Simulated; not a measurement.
The iridium ion Ir3+, 74 electrons, occupied as [Xe] 4f14 5d6 (the NIST ground configuration).

All-electron calculation, non-relativistic Kohn-Sham, PBEsol, spin-polarised, spherical densities, point nucleus; open shells are filled with parallel spins first (spin-orbit coupling, left out, can overturn this in heavy ions); relativity is left out, which matters for an element this heavy. Program: a radial shooting solver on a logarithmic mesh with Libxc functionals.

Energy parts (eV):
total: -457249.93
kinetic: 457127.05
electron-nucleus: -1086727.42
Hartree: 181123.21
exchange-correlation: -8772.78

Orbitals (lengths in bohr, moments of r in powers of bohr; r(90%) holds 90 % of the orbital's charge):
orbital,occ.,eigenvalue (eV),<1/r>,r(90%),<r^2>
1s up,1,-69277.92,76.43,0.0350,0.0005170
1s down,1,-69277.92,76.43,0.0350,0.0005170
2s up,1,-11521.82,17.96,0.127,0.008063
2s down,1,-11521.51,17.96,0.127,0.008063
2p up,3,-11066.69,18.00,0.113,0.005953
2p down,3,-11066.45,18.00,0.113,0.005952
3s up,1,-2696.134,6.938,0.306,0.05018
3s down,1,-2696.002,6.939,0.306,0.05018
3p up,3,-2482.809,6.893,0.298,0.04627
3p down,3,-2482.675,6.893,0.298,0.04627
3d up,5,-2084.623,6.822,0.271,0.03577
3d down,5,-2084.412,6.822,0.271,0.03577
4s up,1,-583.6259,3.016,0.665,0.2432
4s down,1,-583.3750,3.016,0.665,0.2432
4p up,3,-492.7720,2.927,0.681,0.2506
4p down,3,-492.5042,2.927,0.680,0.2505
4d up,5,-326.2220,2.739,0.718,0.2673
4d down,5,-325.8969,2.739,0.717,0.2669
4f up,7,-105.1085,2.362,0.843,0.3318
4f down,7,-104.6378,2.367,0.838,0.3286
5s up,1,-110.4515,1.230,1.54,1.295
5s down,1,-107.9990,1.238,1.53,1.283
5p up,3,-82.4372,1.120,1.69,1.544
5p down,3,-79.7581,1.127,1.69,1.530
5d up,5,-39.0672,0.8510,2.28,2.646
5d down,1,-36.1335,0.8495,2.31,2.698

The highest occupied level is 5d down at -36.134 eV. For comparison, the ionisation energy in NIST's Atomic Spectra Database is 40 eV (theoretical). In exact Kohn-Sham theory the highest level is minus the ionisation energy, but local and semilocal functionals leave it too shallow, through self-interaction and a potential that decays too fast; potentials with the right tail come closer. Virial ratio -V/T = 2.00027. The electron density at the nucleus is 3.271e+05 e/bohr^3. The density falls to 0.001 e/bohr^3 at r = 3.31 bohr. Spin moment in Bohr magnetons: 4. The spin density at the nucleus is -3.111 e/bohr^3 (1s -0.055, 2s -0.253, 3s -0.191, 4s 0.245, 5s -2.857). Summed over all electrons, <r^2> = 37.80 bohr^2, which gives a Langevin (diamagnetic) susceptibility term of -29.9 x 10^-6 cm^3/mol.

The calculation behind this needed 0.25 s of wall time on one thread (processor not recorded).
